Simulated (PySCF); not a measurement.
C$_{2}$H$_{10}$AlNO (SMILES CNC.[OH][AlH2]), singlet, geometry from GFN2-xTB (such geometries of metal compounds can be far from the true shape).

Here is a job for PySCF.
```python
from pyscf import gto, scf, dft
from pyscf.prop import polarizability

mol = gto.M(
    atom='''
Al   -0.29674755   -0.61384330   -1.01914501
H     0.89489649   -1.60003529   -0.87607340
H    -1.74893362   -1.14589670   -0.85223159
O    -0.09689817    0.67312926   -2.03291056
H     0.01240087    1.34258814   -2.69211692
C     1.11145169    0.94404959    1.04062335
N    -0.15775132    0.25764147    0.85924957
C    -0.37184445   -0.76810834    1.86734763
H     1.22053194    1.35391160    2.05029717
H     1.91544942    0.23330077    0.85137669
H     1.19231011    1.74735216    0.31119287
H    -0.91386980    0.93701849    0.92714473
H    -0.37497140   -0.35866113    2.88253098
H     0.42097546   -1.50903768    1.77986074
H    -1.31927000   -1.26474925    1.66761546
''',
    basis='6-31g',
    verbose=4,
)

mf = dft.RKS(mol)
mf.xc = 'camb3lyp'
mf.kernel()
alpha = mf.Polarizability().polarizability()[2, 2]
print('alpha_zz =', alpha)
```

Give the HOMO-LUMO gap at the level CAMB3LYP/6-31G, polarisability (PySCF).

10.26 eV

Give the Mulliken (on the basis functions themselves) charges in atom order at the level CAMB3LYP/6-31G, polarisability.

Al1 0.91, H2 -0.26, H3 -0.26, O4 -0.96, H5 0.39, C6 -0.26, N7 -0.71, C8 -0.27, H9 0.14, H10 0.19, H11 0.19, H12 0.35, H13 0.15, H14 0.19, H15 0.20

What total energy does CAMB3LYP/6-31G, polarisability give?

-454.489346 Ha

What is the computed HOMO energy (CAMB3LYP/6-31G, polarisability)?

-7.95 eV
